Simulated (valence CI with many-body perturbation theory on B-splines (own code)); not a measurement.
**Mt⁶⁰⁺: magnetic and hyperfine properties of the levels**

Calculated by configuration interaction combined with many-body perturbation theory (CI+MBPT): three valence electrons over a frozen Dirac-Fock core [Kr] 4d10, a basis of 7 s, 7 p, 7 d, 7 f, 4 g, 2 h functions for each j, with the one-electron correlation potential Σ1 (screened to all orders), the two-electron term Σ2, the three-electron term Σ3, Breit, model QED; selected single and double excitations, second order for the rest, scaled by the run's own slope (own B-spline code, finite nucleus).

The last digits are not significant, and no measured levels were compared; by estimate large intervals hold to a few tenths of a per cent, small ones and those within an open d or f shell to about a per cent. The list stops below the first excitations out of the core. Only levels of the ground parity were solved; by the run's estimate the other parity begins above the list, which can be wrong where configurations are misplaced. The start configuration was taken from a lighter ion of the sequence.

A/g_I is the dipole constant over the nuclear g factor μ/I (μ in nuclear magnetons, uniformly magnetised nucleus), B/Q the quadrupole constant per barn. Both hold the static response of the core; the bare values leave it out. Large factors of s and p1/2 electrons are usually good to 5 to 10 %; those of open d and f shells near neutrality can be off by tens of per cent, and small factors of p3/2, d and f electrons come from cancelling terms and can be off by a factor of two or in sign, in half-filled shells by more. B is blank for J = 1/2, where it vanishes, and for nearly pure S terms. Energies count from the lowest level.

Levels are named by their leading jj configuration (3d3/2^4 stands for four electrons in 3d with j = 3/2), which in mixed levels can hold well under half, so a name can repeat and another be missing. Letters in brackets count levels of one name in rising energy.

| Level | E (eV) | g | A/g_I (MHz) | A/g_I bare | B/Q (MHz/b) | B/Q bare |
| --- | --- | --- | --- | --- | --- | --- |
| (4f5/2^3) J=9/2 | 0.00 | 0.820 | 26600 | 26200 | 2200 | 2010 |
| (4f5/2^3) J=3/2 | 9.75 | 0.813 | 26700 | 26300 | -1150 | -1040 |
| (4f5/2^3) J=5/2 | 16.17 | 0.813 | 26700 | 26300 | 1410 | 1290 |
| (4f5/2^2 4f7/2) J=11/2 [a] | 36.25 | 0.975 | 19800 | 20200 | 8820 | 7760 |
| (4f5/2^2 4f7/2) J=9/2 [a] | 41.11 | 0.985 | 19900 | 20400 | -8330 | -7560 |
| (4f5/2^2 4f7/2) J=13/2 | 44.83 | 0.988 | 19600 | 20200 | 31700 | 28400 |
| (4f5/2^2 4f7/2) J=5/2 [a] | 45.02 | 0.999 | 18500 | 19000 | -17800 | -16100 |
| (4f5/2^2 4f7/2) J=3/2 [a] | 45.40 | 1.234 | 9140 | 11000 | -10800 | -9930 |
| (4f5/2^2 4f7/2) J=7/2 [a] | 45.44 | 0.979 | 20000 | 20500 | -20500 | -18500 |
| (4f5/2^2 4f7/2) J=15/2 | 49.20 | 1.002 | 19300 | 20000 | 53800 | 48100 |
| (4f5/2^2 4f7/2) J=7/2 [b] | 50.13 | 1.062 | 15600 | 16400 | 8590 | 7450 |
| (4f5/2^2 4f7/2) J=5/2 [b] | 52.66 | 1.072 | 16000 | 17000 | 20600 | 18700 |
| (4f5/2^2 4f7/2) J=1/2 | 52.71 | 0.213 | 57200 | 54600 |  |  |
| (4f5/2^2 4f7/2) J=3/2 [b] | 52.82 | 1.031 | 18200 | 19100 | 6780 | 6260 |
| (4f5/2^2 4f7/2) J=11/2 [b] | 53.07 | 1.026 | 17800 | 18500 | 20800 | 18300 |
| (4f5/2^2 4f7/2) J=9/2 [b] | 57.12 | 1.048 | 16800 | 17600 | 24000 | 21300 |
| (4f5/2^2 4f7/2) J=7/2 [c] | 72.28 | 1.181 | 11600 | 13200 | 50300 | 45000 |
| (4f5/2 4f7/2^2) J=13/2 [a] | 76.18 | 1.055 | 15800 | 16600 | 18800 | 16700 |
| (4f5/2 4f7/2^2) J=9/2 [a] | 81.39 | 1.065 | 16200 | 17100 | -13200 | -11800 |
| (4f5/2 4f7/2^2) J=15/2 | 82.68 | 1.071 | 15700 | 16600 | 37000 | 32900 |
| (4f5/2 4f7/2^2) J=11/2 [a] | 82.85 | 1.096 | 14100 | 15000 | 2820 | 2150 |
| (4f5/2 4f7/2^2) J=7/2 [a] | 83.20 | 1.070 | 15200 | 16100 | -19900 | -17900 |
| (4f5/2 4f7/2^2) J=3/2 [a] | 84.61 | 1.292 | 4630 | 6370 | -3630 | -3100 |
| (4f5/2 4f7/2^2) J=5/2 [a] | 87.58 | 1.163 | 11400 | 12800 | -21900 | -19700 |
| (4f5/2 4f7/2^2) J=9/2 [b] | 87.65 | 1.110 | 13100 | 14000 | 12800 | 11300 |
| (4f5/2 4f7/2^2) J=1/2 | 90.05 | 0.429 | 45000 | 43000 |  |  |
| (4f5/2 4f7/2^2) J=11/2 [b] | 90.20 | 1.073 | 16000 | 17000 | 6740 | 5990 |
| (4f5/2 4f7/2^2) J=13/2 [b] | 90.71 | 1.044 | 17000 | 17800 | 26300 | 23700 |
| (4f5/2 4f7/2^2) J=17/2 | 91.79 | 1.049 | 16500 | 17300 | 69400 | 62200 |
| (4f5/2 4f7/2^2) J=3/2 [b] | 92.89 | 0.995 | 19100 | 19600 | 17700 | 15700 |
| (4f5/2 4f7/2^2) J=5/2 [b] | 94.54 | 0.963 | 21300 | 21900 | -1620 | -1220 |
| (4f5/2 4f7/2^2) J=7/2 [b] | 96.63 | 1.205 | 7450 | 8580 | 45800 | 41000 |
| (4f5/2 4f7/2^2) J=9/2 [c] | 100.34 | 1.054 | 17000 | 18000 | 12300 | 11200 |
| (4f5/2 4f7/2^2) J=7/2 [c] | 103.96 | 1.034 | 18500 | 19400 | 13800 | 12500 |
| (4f5/2 4f7/2^2) J=5/2 [c] | 115.50 | 0.954 | 22500 | 23200 | 44200 | 39600 |
| (4f7/2^3) J=15/2 | 118.55 | 1.105 | 13200 | 14100 | 29400 | 26100 |
| (4f7/2^3) J=9/2 | 123.18 | 1.121 | 12900 | 13900 | -14400 | -12800 |
| (4f7/2^3) J=11/2 | 126.54 | 1.122 | 12800 | 13900 | 5160 | 4630 |
| (4f7/2^3) J=3/2 | 127.25 | 1.109 | 13000 | 14000 | -21200 | -18800 |
| (4f7/2^3) J=5/2 | 137.93 | 1.049 | 14900 | 15400 | 36600 | 32600 |

Time and hardware: the calculation behind this took 55 s on one thread of Intel Xeon at 2.3 GHz. The host was shared with other jobs.
